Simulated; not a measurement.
Geometry (Å), basis def2-TZVPD:
```xyz
3

Si    -0.01748     0.01787     0.74815
Cl     1.14481     1.35056    -0.31393
Cl    -1.13042    -1.36528    -0.30220
```

Output of a run of the program:

```
WARN dft: RAYON_NUM_THREADS=1 ignored (pool sized by the plan → 1); use --threads N
Functional definition: CAM-B3LYP
integrals: 0.07 GiB planned
876 factors; their error is unknown
integrals: 0.11 GiB planned
219 factors; integrals over basis functions are off by at most 1.9e-4 eV
mean field: 0.86 GiB planned
mean field evaluation 1: about -32926.5229 eV, gradient 1.0e1 eV
mean field evaluation 2: about -32926.9289 eV, gradient 8.4e0 eV
mean field evaluation 4: about -32927.2399 eV, gradient 3.2e-1 eV
mean field evaluation 8: about -32927.2917 eV, gradient 8.4e-2 eV
mean field evaluation 16: about -32927.2918 eV, gradient 1.3e-4 eV
mean field -32927.29176390 eV, -1210.0556534035 hartree, gradient 4.8e-5 eV, S^2 0.761604; 0 other end points of the search recorded, 0 dependent functions left out
reference -32927.29186635 eV, -1210.0556571683 hartree; 25, 24 occupied and 110, 111 virtual orbitals, 876 factors
Total energy: -32927.29186635 eV, -1210.0556571683 hartree
```

Question: Write an input that produces this run.

Answer: This is not unique; one that fits is 
Input:
```yaml
crystal:
  periodic: [false, false, false]
  atoms:
    - {symbol: Si, position_ang: [-0.01747651, 0.01787335, 0.74815160]}
    - {symbol: Cl, position_ang: [1.14481131, 1.35055980, -0.31392892]}
    - {symbol: Cl, position_ang: [-1.13041889, -1.36527904, -0.30219592]}
basis:
  gaussian:
    orbitals: def2-TZVPD
hamiltonian:
  xc: {name: CAM-B3LYP}
total_charge: -1
magnetization: {spin_polarized: true, initial_magnetization: 1}
```
